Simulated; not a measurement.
A set of 12 reactions (ligand exchange), with CCSD(T)/CBS values in kJ/mol:

| reaction | ΔE |
| --- | --- |
| `OB(Cl)O[SiH3]` + H₂S → `[SiH3]OB(S)Cl` + H₂O | 63.6 |
| `O[CH2][AlH][Cl]` + `CC(C)N` → `CC(C)[NH][AlH][Cl]` + CH₃OH | -119.4 |
| `[SiH3][O][GeH2][SiH3]` + `O[SiH2][SiH2]O` → `O[SiH2][SiH2]O[SiH3]` + `[SiH3][O][GeH3]` | -87.3 |
| `BCB[SiH2]F` + `BCS` → `BCS[SiH2]F` + `BCB` | -89.5 |
| `[F][Sn][Cl]` + NH₃ → `[NH2][Sn][Cl]` + H–F | 55.6 |
| `C[SiH2][SiH](F)Cl` + CH₃SH → `CS[SiH](F)Cl` + `C[SiH3]` | -72.5 |
| `C[O][Al]([NH2])[O]C` + NH₃ → `C[O][Al]([NH2])[NH2]` + CH₃OH | 45.3 |
| `C[O][SbH][F]` + `CCO` → `CC[O][SbH][O]C` + H–F | 26.7 |
| `C#C[SiH2]O` + PH₃ → `C#C[SiH2]P` + H₂O | 68.7 |
| `F[SiH2]S[SiH2]Cl` + HCl → `Cl[SiH2]S[SiH2]Cl` + H–F | 36.7 |
| `CC[CH2][ZnH]` + CH₃SH → `C[S][ZnH]` + `CCC` | -117.1 |
| `OB(Cl)O[SiH3]` + H₂S → `OB(S)Cl` + `O[SiH3]` | 66.2 |

Gas-phase electronic energies from the program, PBE0-D4/def2-TZVP geometries. CCSD(T)/CBS adds triple-zeta CCSD(T) − MP2 to the extrapolated MP2 energy (def2 sets, frozen cores). This one scheme is used for every species. Functionals use def2-TZVPP. B3LYP here is the variant with VWN-RPA as its local correlation; programs differ in this. def2 core potentials past Kr. For Ge, Sb, Sn outer-core shells are correlated without core-valence functions, which leaves a few kJ/mol of doubt a bond. Scalar relativity is left out up to krypton. Each species was taken in one conformer, which may not be the lowest.

Problem. Give the mean, mean absolute and largest difference (level minus CCSD(T)/CBS, kJ/mol) for: PBE-D4, B3LYP-D4, ωB97X-V, ωB97M-V, B2PLYP, PBE0, B3LYP, MP2/def2-TZVPP, SCS-MP2/def2-TZVPP, CCSD/def2-TZVPP, HF/def2-QZVPP, HF/CBS(def2), MP2/CBS(def2), CCSD/CBS(def2). (An estimate is asked.)

Solution. The program gave:
| level | mean | mean absolute | largest |
| --- | --- | --- | --- |
| PBE-D4 | 2.9 | 9.0 | 21.1 |
| B3LYP-D4 | 3.5 | 3.8 | 9.2 |
| ωB97X-V | 4.3 | 4.3 | 13.2 |
| ωB97M-V | 3.4 | 4.2 | 11.4 |
| B2PLYP | 3.8 | 4.7 | 11.3 |
| PBE0 | 3.7 | 6.5 | 15.1 |
| B3LYP | 7.5 | 7.8 | 22.0 |
| MP2/def2-TZVPP | -3.1 | 5.2 | -8.2 |
| SCS-MP2/def2-TZVPP | 0.0 | 4.9 | -11.0 |
| CCSD/def2-TZVPP | 3.0 | 4.6 | 9.6 |
| HF/def2-QZVPP | 6.7 | 17.3 | -29.4 |
| HF/CBS(def2) | 6.8 | 17.5 | -30.0 |
| MP2/CBS(def2) | -4.8 | 4.9 | -10.5 |
| CCSD/CBS(def2) | 1.4 | 2.4 | 4.4 |

The largest T1 diagnostic in the set is 0.016, for `[NH2][Sn][Cl]` (customary mark 0.02).

CCSD(T)/CBS is a level of theory with its own doubt, and the functionals carry their triple-zeta basis error, so these figures describe this set and don't rank the functionals.

Wall times of runs on species here (2 to 15 atoms): PBE-D4/def2-TZVPP single point (40 runs), 0.2 to 23 s each on 2 to 4 threads, plus one NVIDIA H100 GPU for 2 of the runs; B97M-V/def2-TZVPP single point (33 runs), 0.45 to 15 s each on 2 to 4 threads; MP2/def2-QZVPP single point (29 runs), 3.1 to 45 s each on 2 to 4 threads, plus one NVIDIA H100 GPU for 4 of the runs; PBE0-D4/def2-TZVP vibrational analysis (33 runs), 0.8 s to 5.1 min each on 2 to 4 threads. They ran on various AMD EPYC, Arm Neoverse and Intel Xeon processors (where recorded). Some hosts and some GPUs were shared, and the program was a development build.
